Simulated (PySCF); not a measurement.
Q: Give a PBE0-D3(BJ)/def2-SVP geometry of InChI=1S/C3H12B2F2N2/c1-2-3-5(7)8-4(6)9-5/h4H,2-3,8-9H2,1H3/t4-,5+.

A: 
Z-matrix in Å and degrees, rows numbered from 1:
```
C 
C   1  1.5217
C   2  1.5265  1  113.87
B   3  1.5967  2  117.62  1   179.51
F   4  1.3864  3  115.44  2   177.65
N   4  1.6067  3  114.84  2    49.30
B   6  1.5942  4   88.13  3  -110.08
F   7  1.3774  6  111.08  4  -121.35
N   7  1.5940  6   91.82  4    -7.88
H   1  1.1019  2  111.05  3    58.71
H   1  1.1018  2  111.11  3   -60.42
H   1  1.1011  2  111.94  3   179.12
H   2  1.1053  1  108.91  3   123.43
H   2  1.1054  1  108.76  3  -123.22
H   3  1.1061  2  109.40  1   -57.55
H   3  1.1064  2  109.36  1    56.60
H   6  1.0202  4  111.60  3   136.79
H   6  1.0161  4  117.66  3     9.69
H   7  1.2191  6  112.11  4   106.90
H   9  1.0202  4  111.63  3  -136.63
H   9  1.0161  4  117.62  3    -9.58
```

N6 (nitrogen bonded to 2 B and 2 H) has angles from 88.1° to 117.7°. B4 (four-coordinate boron) has angles from 90.9° to 115.4°. Of the pairs four or more bonds apart, H14···H18 is among the closest relative to their van der Waals radii: 2.34 Å, 97 % of the sum of Bondi's values. B7 (four-coordinate boron) has angles from 91.8° to 116.1°.

The calculation used PySCF 2.14.0, PBE0-D3(BJ)/def2-SVP geometry optimisation, gas phase.

Point group: near Cs, missed by 0.11 Å at most; the miss may be what the optimiser left on a soft mode. PBE0-D3(BJ)/def2-SVP frequencies: not computed here. One conformer, not necessarily the lowest (C1–C2–C3–B4 180°, C2–C3–B4–F5 178°, C3–B4–N6–B7 -110°, B4–N6–B7–F8 -121°, N6–B7–N9–B4 8°, C3–B4–N9–B7 110°).

Rough CPU time on one thread of a shared machine: about 80 s. That covers the optimisation of the geometry.

Cost: the PBE0-D3(BJ)/def2-SVP geometry optimisation behind this (21 atoms in its input) took 85 s of wall time on one thread (processor not recorded).
